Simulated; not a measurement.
Program: an electronic-structure code.

input.yaml

```yaml
crystal:
  periodic: [false, false, false]
  atoms:
    - { symbol: Si, position_ang: [0.226773, 0.0, 0.00272] }
    - { symbol: F, position_ang: [1.370677, -5.0e-06, 1.084921] }
    - { symbol: F, position_ang: [0.868401, 1.0e-06, -1.435593] }
    - { symbol: F, position_ang: [-0.664463, 1.286433, 0.177439] }
    - { symbol: F, position_ang: [-0.664467, -1.286431, 0.177434] }
    - { symbol: H, position_ang: [-1.135321, 2.0e-06, 3.304579] }
magnetization:
  spin_polarized: true
  initial_magnetization: 1
basis:
  gaussian: { orbitals: "6-31G*" }
hamiltonian:
  xc: pbe0
  dispersion: d4
neb:
  order_check: false
  images: 5
  f_tol: 0.03
  max_iterations: 8
  final_atoms:
    - { symbol: Si, position_ang: [-0.53538118, -0.35819078, 0.09003062] }
    - { symbol: F, position_ang: [0.28383921, 0.30083572, 2.42800796] }
    - { symbol: F, position_ang: [1.08213322, -0.26733712, 0.12454742] }
    - { symbol: F, position_ang: [-1.06515991, 1.14122158, -0.0265772] }
    - { symbol: F, position_ang: [-0.87388939, -1.09109153, -1.29008596] }
  initial_path: idpp
```

Launched with:

```bash
$ dft run input.yaml --threads 2 --pin off --max-ram 3072MiB --backend cpu --events-out ev --progress --plain --runs-dir out
```

Task: What happens when this is run?

Result: The input was rejected before any iteration.

```
Error: invalid value for `neb.final_atoms`: lists 5 atoms but crystal.atoms has 6 — the final endpoint must contain the same atoms in the same order
```

The PBE0-D4/6-31G* path search behind this (6 atoms in its input) lasted 0.02 s of wall time on 2 threads of Arm Neoverse V2. The host was shared, and the program was a development build.
